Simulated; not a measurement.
The numbers below are computed, except where a source is named.
Species: Fm I. Configuration: [Rn] 5f(up 6.5, down 5.5) 7s2 (fractional occupations, a model configuration). Level of theory: non-relativistic Kohn-Sham, r2SCAN, spin-polarised, spherical densities, point nucleus; meta-GGA in the generalised Kohn-Sham scheme; relativity is left out, which matters for an element this heavy (a radial shooting solver on a logarithmic mesh with Libxc functionals).

Unscreened Slater integrals over Kohn-Sham orbitals (eV). They are taken over the spin-up orbitals.

F0(7s,7s): 5.2478
F0(7s,5f): 6.7640
G3(7s,5f): 0.17909
F0(7s,6p): 6.5680
G1(7s,6p): 0.34694
F0(5f,5f): 24.341
F2(5f,5f): 12.098
F4(5f,5f): 7.9176
F6(5f,5f): 5.8230
F0(5f,6p): 16.822
F2(5f,6p): 6.5545
G2(5f,6p): 3.5037
G4(5f,6p): 2.6752
F0(6p,6p): 14.258
F2(6p,6p): 7.7902

Derived for the open shells (J is the average intra-shell exchange parameter used in DFT+U). 5f: F4/F2 = 0.654, F6/F2 = 0.481, J = (286 F2 + 195 F4 + 250 F6)/6435 = 1.004 eV.

Time and hardware: the run behind this took 0.36 s (wall time) on one thread (processor not recorded).
